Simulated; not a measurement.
`CC(C)[NH][GaH][F]`, relaxed with RKS PBE0-D4/def2-TZVP from a GFN2-xTB geometry. The force threshold is 0.005 eV/Å; the program also tests the step.

Total charge 0; spin multiplicity 1.

Start:

```xyz
15

C    -0.143    1.032    1.368
C     0.665    0.087    0.479
C     0.172   -1.346    0.631
N     0.580    0.457   -0.928
Ga   -0.679   -0.096   -2.142
F    -0.699    0.905   -3.572
H    -0.080    0.727    2.410
H    -1.190    1.016    1.056
H     0.228    2.051    1.281
H     1.722    0.137    0.782
H    -0.899   -1.381    0.414
H     0.695   -1.988   -0.079
H     0.343   -1.713    1.639
H     0.888    1.416   -1.078
H    -1.605   -1.304   -2.259
```

(1) How much energy does the relaxation release, and in how many steps? (An estimate is asked.)

(2) Which bonds change most? (Estimate.)

(3) Give the relaxed structure. (Best estimate.)

Answers

(1) Computed: 7.82 kJ/mol, in 13 steps, 1 of them rejected.

(2) Computed: N4–Ga5 from 1.835 to 1.803 Å; Ga5–F6 from 1.746 to 1.764 Å; Ga5–H15 from 1.527 to 1.542 Å; N4–H14 from 1.018 to 1.010 Å.

(3) The calculation gave: 
```xyz
15

C    -0.031    1.046    1.479
C     0.565    0.105    0.441
C     0.044   -1.306    0.624
N     0.300    0.578   -0.902
Ga   -0.543   -0.203   -2.292
F    -0.601    0.916   -3.654
H     0.227    0.728    2.492
H    -1.120    1.071    1.387
H     0.342    2.065    1.342
H     1.654    0.078    0.601
H    -1.043   -1.337    0.492
H     0.496   -1.996   -0.094
H     0.269   -1.672    1.627
H     0.610    1.527   -1.058
H    -1.170   -1.599   -2.486
```

Wall-clock time of a run on this molecule (15 atoms): PBE0-D4/def2-TZVP relaxation, 41 s. It ran on one NVIDIA H100 GPU, with 2 threads of AMD EPYC 7R13. The host and GPU were shared, so the time is rough. The program was a development build.
